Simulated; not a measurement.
Reactions of CH₃F₃Si, SMILES `FC(F)(F)[SiH3]`.

Gas-phase electronic energies from the program, PBE0-D4/def2-TZVP geometries. CBS: MP2 limit from def2 TZ/QZ plus the TZ coupled-cluster correction, frozen cores. This one scheme is used for every species. Each species was taken in one conformer, which may not be the lowest.

Order these by ΔE at CCSD(T)/CBS, lowest first. (An estimate is asked.)
A. `FC(F)(F)[SiH3]` + `N[SiH](N)Cl` → `N[SiH](Cl)N[SiH3]` + `FC(F)F`
B. `FC(F)(F)[SiH3]` + HCl → `FC(F)([SiH3])Cl` + H–F
C. `FC(F)(F)[SiH3]` + `NCN` → `NCN[SiH3]` + `FC(F)F`
D. `FC(F)(F)[SiH3]` → `FC(F)F` + `[SiH2]`

A (-87.5 kJ/mol), C (-78.4 kJ/mol), B (+20.2 kJ/mol), D (+202.2 kJ/mol).

Largest T1 diagnostic: 0.014, for `[SiH2]`.

Wall times of runs on species here: PBE0-D4/def2-TZVP relaxation (10 runs), 0.65 to 90 s each. They ran on 2 to 4 threads of various AMD EPYC and Arm Neoverse processors (where recorded). Some shared hosts; development build.
